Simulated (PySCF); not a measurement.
A species of formula C7H13NOSi has this rotational fingerprint, computed with PBE0/pcSseg-1 in PySCF (dipole) on a GFN2-xTB geometry, gas phase:

| Quantity | Value |
| --- | --- |
| Rotational constants | A = 1406, B = 663.5, C = 520.4 MHz |
| Dipole components | \|μa\| = 1.73 D, \|μb\| = 0.99 D, \|μc\| = 0.29 D |
| Inertial defect | -150.03 u·Å² |
| κ | -0.68 |

Question: Which candidate fits, each taken in the one conformer that was computed?
A. `[O:1]=[C:2]1[CH2:3][CH2:4][CH2:5][N:6]1[CH:7]1[CH2:8][SiH2:9][CH2:10]1` with C5–N6–C7–C8 49°, O1–C2–C3–C4 -164°, C2–C3–C4–C5 -27°, C3–C4–C5–N6 28°, C4–C5–N6–C7 162°
B. `[CH:1]#[C:2][Si@H:3]([NH:4][CH:5]([CH3:6])[CH3:7])[O:8][CH:9]=[CH2:10]` with C2–Si3–N4–C5 55°, Si3–N4–C5–C6 -147°, C2–Si3–O8–C9 180°, Si3–O8–C9–C10 180°
C. `[H]/[N:1]=[CH:2]\[CH:3]=[C:4]1\[CH2:5][SiH2:6][CH2:7][CH2:8][CH2:9][O:10]1` with N1–C2–C3–C4 180°, C3–C4–C5–Si6 -106°, C4–C5–Si6–C7 -70°, C5–Si6–C7–C8 48°, Si6–C7–C8–C9 -60°
D. `[CH3:1][O:2][C:3]1=[CH:4][CH:5]=[C:6]([N:7]([CH3:8])[CH3:9])[SiH2:10]1` with C1–O2–C3–C4 1°

Answer: B. It is C#C[Si@H](NC(C)C)OC=C, an asymmetric top, point group C1. The candidates at the same level (rigid rotor, commonest isotopes):

```csv
SMILES,A (MHz),B (MHz),C (MHz),μa (D),μb (D),μc (D),Δ (u·Å²),point group,rotor
[H]/N=C\C=C1\C[SiH2]CCCO1,2011,682.8,577.1,5.59,0.68,1.45,-115.83,C1,asymmetric top
C#C[Si@H](NC(C)C)OC=C,1406,663.5,520.4,1.73,0.99,0.29,-150.03,C1,asymmetric top
O=C1CCCN1C1C[SiH2]C1,2479,684.9,605.6,0.79,3.82,0.17,-107.28,C1,near-prolate asymmetric top
COC1=CC=C(N(C)C)[SiH2]1,2916,610.6,514.8,1.22,0.64,0.39,-19.36,C1,near-prolate asymmetric top
```

`O=C1CCCN1C1C[SiH2]C1` has A 76 % too high; `[H]/N=C\C=C1\C[SiH2]CCCO1` has A 43 % too high; `COC1=CC=C(N(C)C)[SiH2]1` has A 107 % too high. No structure here is proved a minimum.

Run times: 4 timed runs behind this (PBE0/pcSseg-1 NMR shielding; inputs of 23 atoms) took 54 s to 1.8 min of wall time each, on one thread of Arm Neoverse N1 or Arm Neoverse V1 (where recorded). Some hosts were shared with other jobs.
